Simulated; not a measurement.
HTe, charge +1, closed-shell singlet (an excited state: the ion's ground state is a triplet), geometry from GFN2-xTB (a state made from the parent by changing its charge) (core potentials on Te).

The input:
Input:
```yaml
crystal:
  periodic: [false, false, false]
  atoms:
    - {symbol: Te, position_ang: [-0.00000000, -0.00000000, -0.03170929]}
    - {symbol: H, position_ang: [0.00000000, 0.00000000, 1.64888305]}
basis:
  gaussian:
    orbitals: def2-SVP
hamiltonian:
  xc: pbe0
  dispersion: d4
total_charge: 1
```

### Question
Predict the number of basis functions from the program with PBE0-D4/def2-SVP.

### Answer
31

### Question
Give the total energy at the level PBE0-D4/def2-SVP.

### Answer
-268.210124 Ha
